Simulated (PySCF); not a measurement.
All of these have the formula C5H7FOSi. Method used: PySCF, TDDFT B3LYP/def2-SVPD, vertical, gas phase, core orbitals frozen in the response. Geometries: GFN2-xTB; one conformer of each isolated species. Triplets are in the Tamm–Dancoff approximation.

A. `C#C[C@@H]1CCO[Si@H]1F`
B. `C=CC(=O)[Si@@H](F)C=C`
C. `C#CC(=O)[C@H]([SiH3])CF`
D. `C=C/C(=C\[SiH3])C(=O)F`

Lowest singlet levels (six at most, fewer where fewer were computed) with oscillator strengths:

1. 316 nm (f 0.002); 252 nm (f 0.001); 217 nm (f 0.128); 206 nm (f 0.057); 192 nm (f 0.006); 183 nm (f 0.014); T1 3.42 eV
2. 452 nm (f 0.002); 260 nm (f 0.002); 248 nm (f 0.048); 230 nm (f 0.216); 217 nm (f 0.030); 208 nm (f 0.020); T1 2.24 eV
3. 196 nm (f 0.004); 186 nm (f 0.008); 182 nm (f 0.005); 178 nm (f 0.011); 176 nm (f 0.019); 171 nm (f 0.037); T1 5.46 eV
4. 284 nm (f 0.215); 272 nm (f 0.001); 207 nm (f 0.003); 205 nm (f 0.291); 198 nm (f 0.027); 197 nm (f 0.157); T1 2.74 eV

Question: Match each spectrum to its molecule.

Answer: 1 = C, 2 = B, 3 = A, 4 = D.
- A: S1 at 6.32 eV, HOMO→LUMO (70%), HOMO→LUMO+3 (19%); Löwdin shares by element: HOMO carbon 78% or more, silicon 6% (atoms not listed hold the other 15%); LUMO carbon 34% or more, silicon 11% (atoms not listed hold the other 54%); HOMO -7.44 and LUMO 0.14 eV.
- B: S1 at 2.74 eV, HOMO→LUMO (98%); Löwdin shares by element: HOMO oxygen 49%, carbon 25% or more, silicon 10% (atoms not listed hold the other 16%); LUMO carbon 63% or more, oxygen 22% (atoms not listed hold the other 16%); HOMO -6.86 and LUMO -2.64 eV.
- C: S1 at 3.93 eV, HOMO→LUMO (98%); Löwdin shares by element: HOMO oxygen 63%, carbon 27% or more; LUMO carbon 58% or more, oxygen 25% (atoms not listed hold the other 17%); HOMO -7.80 and LUMO -2.27 eV.
- D: S1 at 4.37 eV, HOMO→LUMO (92%); Löwdin shares by element: HOMO carbon 83% or more (atoms not listed hold the other 17%); LUMO carbon 58% or more, oxygen 12% (atoms not listed hold the other 30%); HOMO -7.38 and LUMO -2.77 eV.

Cost: 4 timed runs behind this (TDDFT B3LYP/def2-SVPD; inputs of 15 atoms) took 78 to 92 s of wall time each, on one thread of AMD EPYC or Arm Neoverse N1 (where recorded). Some hosts were shared with other jobs, which can slow a run.
